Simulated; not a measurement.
Total energies of BMe2(trop) (C9H11BO2) from the program at PBE-D4/def2-TZVP, gas phase (1 Eh = 27.2114 eV = 2625.5 kJ/mol). The reference geometry is relaxed at PBE-D4/def2-SVP.

```tsv
state	geometry	energy (Eh)
charge 0 singlet	reference	-524.50448
charge 1 doublet	reference	-524.21911
charge -1 doublet	reference	-524.53465
free B atom (doublet)	–	-24.61008
free C atom (triplet)	–	-37.79597
free H atom (doublet)	–	-0.49962
free O atom (triplet)	–	-75.00967
```

Q: Work out the vertical ionisation energy to the doublet.

A: E(charge 1 doublet) − E(charge 0 singlet) = -524.21911 − (-524.50448) = 0.28537 Eh = 7.77 eV. For comparison, −ε of the highest occupied level is 5.46 eV at this level, 2.31 eV less.

Q: Work out the vertical electron affinity, to the doublet.

A: E(charge 0 singlet) − E(charge -1 doublet) = -524.50448 − (-524.53465) = 0.03017 Eh = 0.82 eV. The basis lacks diffuse functions, which makes affinities too small.

Q: Give the fundamental gap IE − EA, the Mulliken electronegativity (IE + EA)/2 and the hardness (IE − EA)/2.

A: From the values in Eh: IE − EA = 0.28537 − 0.03017 = 0.25520 Eh = 6.94 eV; (IE + EA)/2 = 4.29 eV; (IE − EA)/2 = 3.47 eV. The HOMO–LUMO gap of the same run is 2.26 eV, 4.68 eV smaller than the fundamental gap.

Q: What is the binding energy per atom against free atoms?

A: Atoms: 1 × (-24.61008) + 9 × (-37.79597) + 11 × (-0.49962) + 2 × (-75.00967) = -520.28897 Eh. Binding: -520.28897 − (-524.50448) = 4.21551 Eh = 114.71 eV, or 4.99 eV for each of 23 atoms (no zero-point energy, no counterpoise term).

At PBE-D4/def2-TZVP the highest occupied level of the charge -1 doublet lies above zero (up to 1.66 eV). By energy differences its removal costs 0.82 eV (vertical, to the charge 0 singlet, at PBE-D4/def2-TZVP); self-interaction error and the lack of diffuse functions both raise the level.

Run times: 3 timed runs behind this (PBE-D4/def2-TZVP single point; inputs of 23 atoms) took 16 to 60 s of wall time each, on 4 threads of Arm Neoverse V1. Launch command: `dft run in.yaml --threads 4 --pin off --events-out ev --progress --plain --max-ram 6963MiB`. The hosts were shared, and the program was a development build.
